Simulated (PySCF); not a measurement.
# Telling isomers of C7H12 apart by NMR

PySCF calculation with shieldings: GIAO PBE0/pcSseg-1 and GFN2-xTB geometry; fast rotation and ring inversion assumed for equivalent nuclei, non-relativistic Hamiltonian, one computed conformer, no solvent.

Chemical shifts δ = σref − σ; TMS for ¹H (σref 31.72) and ¹³C (σref 186.93), all at this level. Where no couplings were computed, multiplicities follow the n + 1 count of equivalent neighbours, and m marks all less simple cases (inequivalent or close neighbours, rings, F or P nearby). Shifts are as computed. Against solution values, carbons near 30 ppm lie about +3 ppm off and those near 130 ppm about +5 ppm. Of 1211 compounds with measured shifts, 218 miss one by over three times the rms of a fit or turn the order of signals round; such compounds aren't used in these exercises.

(1) Tabulate the signals of `C=C(C)C(=C)CC`, `C1C[C@H]2CC[C@@H]1C2` and their relative energies.

(2) What is the quickest way to tell C=C(C)C(=C)CC from C1C[C@H]2CC[C@@H]1C2?

## Answers

(1) 
```json
{"SMILES": "C=C(C)C(=C)CC", "carbon types": "2×C 3×CH2 2×CH3", "δC": "157.9, 148.0, 119.9, 119.2, 33.0, 24.4, 18.9", "δH": "5.42 (m, 1H), 5.38 (m, 1H), 5.36 (m, 1H), 5.25 (m, 1H), 2.44 (q, 2H), 2.03 (s, 3H), 1.16 (t, 3H)", "E rel. (kcal/mol)": "28.5"}
{"SMILES": "C1C[C@H]2CC[C@@H]1C2", "carbon types": "2×CH 5×CH2", "δC": "39.8, 39.8, 32.5", "δH": "2.11 (m, 2H), 1.60 (m, 4H), 1.17 (m, 4H), 1.09 (m, 2H)", "E rel. (kcal/mol)": "0.0"}
```

Energies are electronic energies at PBE0/pcSseg-1 on these geometries, without zero-point or thermal terms, each for the one conformer computed, which needn't be the lowest.

(2) Count the carbon signals: 7 against 3. The first has a fully substituted alkene carbon (C) at 157.9 ppm, the second an sp3 CH in a ring at 39.8 ppm. In the proton spectra the most deshielded non-exchanging signals are 5.42 (m, 1H) and 2.11 (m, 2H).

Of two timed runs behind this (PBE0/pcSseg-1 NMR shielding; inputs of 19 atoms), the shorter needed 19 s of wall time and the longer 39 s, on one thread of Arm Neoverse V2 (where recorded). Some hosts were shared with other jobs.
